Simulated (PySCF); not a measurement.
**Radial density of Sg¹⁰⁰⁺ (seaborgium, charge +100)**

UHF, [He] 2s2 2p2, high-spin 3P determinant. Computed with PySCF 2.14 in an even-tempered Gaussian basis (17 s from 100 bohr⁻², ratio 2.2; 14 p from 130 bohr⁻², ratio 2.2; 5 d from 480 bohr⁻², ratio 2.4; 5 f from 710 bohr⁻², ratio 2.4; 4 g from 1100 bohr⁻², ratio 2.4), with the spin-free X2C one-electron Hamiltonian (Gaussian nucleus).

```tsv
r (bohr)	4πr²ρ (e/bohr)	4πr²(ρα − ρβ)
0.0150	81.13	20.6627
0.0252	81.61	39.8172
0.0423	83.20	38.2913
0.0712	23.30	11.0554
0.120	0.7325	0.4115
0.201	0.0007553	0.0006
```

Densities and radii are taken from the X2C orbitals without a picture-change correction, which distorts them close to the nucleus.

Spin-orbit coupling is strong in this species (close to jj coupling), so the high-spin LS determinant is a model state, not a physical level.
